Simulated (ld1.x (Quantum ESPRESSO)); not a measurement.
# Bi (Z = 83): RRKJ pseudisation with PBE, scalar-relativistic reference atom.

| Quantity | Value |
| --- | --- |
| Element | bismuth |
| Generator | ld1.x (Quantum ESPRESSO) 7.5 |
| Type | norm-conserving RRKJ (Kleinman–Bylander form) |
| Functional | PBE |
| Relativity | scalar-relativistic |
| Frozen core | [Xe] 4f14 5d10 |
| Valence charge | 5 |
| Reference configuration | 6s2 6p3 |
| Partial waves | 6s (bound): rc 1.60 bohr; 6p (bound): rc 2.25 bohr; 6d channel at 0.25 Ry: rc 1.90 bohr |
| Local potential | the d channel |
| Core correction | none |

(1) Is a potential produced?

## Answers

(1) No. ld1.x (Quantum ESPRESSO) 7.5 stopped with "compute_chi: n is too large": the Bessel-function wave could not be built (negative determinant in compute_phi), and the routine for χ then failed on it.

Time and hardware: the calculation behind this lasted 0.66 s of wall time on one thread (processor not recorded).
